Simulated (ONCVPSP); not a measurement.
# LDA (Perdew-Wang 92) ONCV dataset for zinc, scalar-relativistic all-electron reference.

Input for ONCVPSP 4.0.1:

```
# ATOM AND REFERENCE CONFIGURATION
# atsym  z   nc   nv     iexc    psfile
  Zn 30.00    3    5  -001012      upf
#
#   n    l    f
    1    0    2.00
    2    0    2.00
    2    1    6.00
    3    0    2.00
    3    1    6.00
    3    2   10.00
    4    0    1.50
    4    1    0.50
#
# PSEUDOPOTENTIAL AND OPTIMIZATION
# lmax
    2
#
#   l,   rc,      ep,       ncon, nbas, qcut
    0    1.10    0.00    3    7    9.40
    1    1.35    0.00    5    8    8.00
    2    1.25    0.00    4    8   10.10
#
# LOCAL POTENTIAL
# lloc, lpopt,  rc(5),   dvloc0
    4    5    0.85    0.00
#
# VANDERBILT-KLEINMAN-BYLANDER PROJECTORs
# l, nproj, debl
    0    2    3.10
    1    2    0.50
    2    1    1.40
#
# MODEL CORE CHARGE
# icmod, fcfact, rcfact
    0    0.00    0.00
#
# LOG DERIVATIVE ANALYSIS
# epsh1, epsh2, depsh
   -6.00    5.00    0.04
#
# OUTPUT GRID
# rlmax, drl
    6.00    0.01
#
# TEST CONFIGURATIONS
# ncnf
    4
# nvcnf
#   n    l    f
    5
    3    0    2.00
    3    1    6.00
    3    2   10.00
    4    0    2.00
    4    1    0.00
#
    5
    3    0    2.00
    3    1    6.00
    3    2   10.00
    4    0    1.00
    4    1    0.00
#
    5
    3    0    2.00
    3    1    6.00
    3    2   10.00
    4    0    0.00
    4    1    0.00
#
    5
    3    0    2.00
    3    1    6.00
    3    2    9.00
    4    0    2.00
    4    1    0.00
#
```

Command:

```bash
oncvpsp.x < Zn.dat > Zn.out
```

Output (shortened: citation, most of the input echo, consistency checks and plot data are left out):

```
ONCVPSP  (Optimized Norm-Conservinng Vanderbilt PSeudopotential)
scalar-relativistic version 4.0.1

#   n    l    f        energy (Ha)
    1    0    2.00    -3.4942654E+02
    2    0    2.00    -4.2529560E+01
    2    1    6.00    -3.6917336E+01
    3    0    2.00    -4.7699803E+00
    3    1    6.00    -3.1029887E+00
    3    2   10.00    -4.2535364E-01
    4    0    1.50    -2.5673483E-01
    4    1    0.50    -6.6260542E-02

Reference configufation results
  iterations    36
  all-electron total energy (Ha)   -1.79322686D+03

Begin loop to  construct optimized pseudo wave functions
and semi-local pseudopoentials for all angular momenta

Calculating optimized projector #   1

 for l=   0

    Fraction of norm inside rc  0.933829
    Optimizing pswf for qcut=   9.39 a_B^-1,  ecut=  44.12 Ha
    Residual kinetic energy error=  2.64D-05 Ha

    Energy error per electron        Cutoff
         Ha          eV             Ha
         0.01000     0.27211       13.73
         0.00100     0.02721       31.30
         0.00010     0.00272       39.26
         0.00001     0.00027      110.43

Calculating optimized projector #   2

 for l=   0

    Fraction of norm inside rc  0.034863
    Optimizing pswf for qcut=   9.39 a_B^-1,  ecut=  44.12 Ha
    Residual kinetic energy error=  1.69D-05 Ha

    Energy error per electron        Cutoff
         Ha          eV             Ha
         0.01000     0.27211       10.13
         0.00100     0.02721       26.22
         0.00010     0.00272       37.70
         0.00001     0.00027       49.32

Calculating optimized projector #   1

 for l=   1

    Fraction of norm inside rc  0.966438
    Optimizing pswf for qcut=   8.00 a_B^-1,  ecut=  32.04 Ha
    Residual kinetic energy error=  5.03D-03 Ha

    Energy error per electron        Cutoff
         Ha          eV             Ha
         0.01000     0.27211       29.75
         0.00100     0.02721       77.95
         0.00010     0.00272      103.64
         0.00001     0.00027      116.64

Calculating optimized projector #   2

 for l=   1

    Fraction of norm inside rc  0.019983
    Optimizing pswf for qcut=   8.00 a_B^-1,  ecut=  32.04 Ha
    Residual kinetic energy error=  3.40D-04 Ha

    Energy error per electron        Cutoff
         Ha          eV             Ha
         0.01000     0.27211       19.55
         0.00100     0.02721       28.46
         0.00010     0.00272       36.87
         0.00001     0.00027       91.47

Calculating optimized projector #   1

 for l=   2

    Fraction of norm inside rc  0.800622
    Optimizing pswf for qcut=  10.09 a_B^-1,  ecut=  50.89 Ha
    Residual kinetic energy error=  1.48D-03 Ha

    Energy error per electron        Cutoff
         Ha          eV             Ha
         0.01000     0.27211       44.24
         0.00100     0.02721       57.40
         0.00010     0.00272      147.58
         0.00001     0.00027      201.06

Construct Vanderbilt / Kleinmman-Bylander projectors

B matrix Hermiticity error, ll=   0
   1   2    5.7886E-04

  Orthonormal projector coefficients  1.3546E+01  2.4558E+00

B matrix Hermiticity error, ll=   1
   1   2    2.0873E-04

  Orthonormal projector coefficients  2.4629E+01 -2.3053E+00

Pseudoatom total energy -218.502756

Diagnostic tests using Vanderbilt-Kleinman-Bylander pseudopotentials
  1 or more projectors used as specified by nproj input data

   l    rcore       rmatch      e in        delta e   norm test  slope test

   0   1.1058621   1.1394384  -4.7699803   0.0000478   1.0002733   1.0002667
   0   1.1058621   1.1394384  -0.2567348   0.0000114   1.0000773   1.0000537

   1   1.3552902   1.3964398  -3.1029887  -0.0000032   1.0001917   1.0001828
   1   1.3552902   1.3964398  -0.0662605   0.0000029   1.0000465   1.0000424

   2   1.2538875   1.2919582  -0.4253536  -0.0000063   0.9999963   1.0000086

 Testing for bound ghosts
   n   l    E NL Schr. Eq   E Basis Diag.   E Cutoff

   1   0       -4.769932       -4.769965    155.26
   2   0       -0.256723       -0.028250    155.26

   2   1       -3.102992       -3.102989    165.85
   3   1       -0.066258        0.134690    165.85

   3   2       -0.425360       -0.422309    164.35

 Testing for highly-localized positive-energy ghosts
       l    <radius>/rc     E Basis Diag.   E Cutoff

       1        0.567107       53.231734    165.85  WARNING - GHOST(+)

Test configuration 0

   n   l     f        eae           eps        diff
   1   0  2.0000 -349.42653740
   2   0  2.0000  -42.52955984
   2   1  6.0000  -36.91733606
   3   0  2.0000   -4.76998027   -4.76993250    4.78D-05
   3   1  6.0000   -3.10298869   -3.10299189   -3.20D-06
   3   2 10.0000   -0.42535364   -0.42535999   -6.35D-06
   4   0  1.5000   -0.25673483   -0.25672344    1.14D-05
   4   1  0.5000   -0.06626054   -0.06625761    2.93D-06

    Total energies and differences
      AE_ref= -1.79322686D+03  AE_tst= -1.79322686D+03  dif=  0.00D+00
      PS_ref= -2.18502756D+02  PS_tst= -2.18502756D+02  dif=  7.93D-12
      PSP excitation error= -7.93D-12

Test configuration 1

   n   l     f        eae           eps        diff
   1   0  2.0000 -349.38344836
   2   0  2.0000  -42.48855167
   2   1  6.0000  -36.87619621
   3   0  2.0000   -4.72695777   -4.72672973    2.28D-04
   3   1  6.0000   -3.05987436   -3.05980692    6.74D-05
   3   2 10.0000   -0.38309772   -0.38295413    1.44D-04
   4   0  2.0000   -0.22856357   -0.22858517   -2.16D-05

    Total energies and differences
      AE_ref= -1.79322686D+03  AE_tst= -1.79332020D+03  dif= -9.33D-02
      PS_ref= -2.18502756D+02  PS_tst= -2.18596108D+02  dif= -9.34D-02
      PSP excitation error=  1.09D-05

Test configuration 2

   n   l     f        eae           eps        diff
   1   0  2.0000 -349.74329990
   2   0  2.0000  -42.84098997
   2   1  6.0000  -37.22927650
   3   0  2.0000   -5.08534615   -5.08531947    2.67D-05
   3   1  6.0000   -3.41867902   -3.41865396    2.51D-05
   3   2 10.0000   -0.73944773   -0.73976250   -3.15D-04
   4   0  1.0000   -0.52704220   -0.52691783    1.24D-04

    Total energies and differences
      AE_ref= -1.79322686D+03  AE_tst= -1.79294594D+03  dif=  2.81D-01
      PS_ref= -2.18502756D+02  PS_tst= -2.18221849D+02  dif=  2.81D-01
      PSP excitation error=  1.27D-05

Test configuration 3

   n   l     f        eae           eps        diff
   1   0  2.0000 -350.15965261
   2   0  2.0000  -43.24567287
   2   1  6.0000  -37.63496647
   3   0  2.0000   -5.49784886   -5.49858706   -7.38D-04
   3   1  6.0000   -3.83154102   -3.83187212   -3.31D-04
   3   2 10.0000   -1.14754769   -1.14869060   -1.14D-03

    Total energies and differences
      AE_ref= -1.79322686D+03  AE_tst= -1.79225640D+03  dif=  9.70D-01
      PS_ref= -2.18502756D+02  PS_tst= -2.17532517D+02  dif=  9.70D-01
      PSP excitation error=  2.14D-04

Test configuration 4

   n   l     f        eae           eps        diff
   1   0  2.0000 -350.02458923
   2   0  2.0000  -43.15300408
   2   1  6.0000  -37.53829250
   3   0  2.0000   -5.35742530   -5.36060918   -3.18D-03
   3   1  6.0000   -3.68428274   -3.68600018   -1.72D-03
   3   2  9.0000   -0.97898052   -0.97656483    2.42D-03
   4   0  2.0000   -0.59533680   -0.59594885   -6.12D-04

    Total energies and differences
      AE_ref= -1.79322686D+03  AE_tst= -1.79265102D+03  dif=  5.76D-01
      PS_ref= -2.18502756D+02  PS_tst= -2.17927761D+02  dif=  5.75D-01
      PSP excitation error=  8.42D-04
```

The run took about 3.6 s on one core of a shared server CPU.
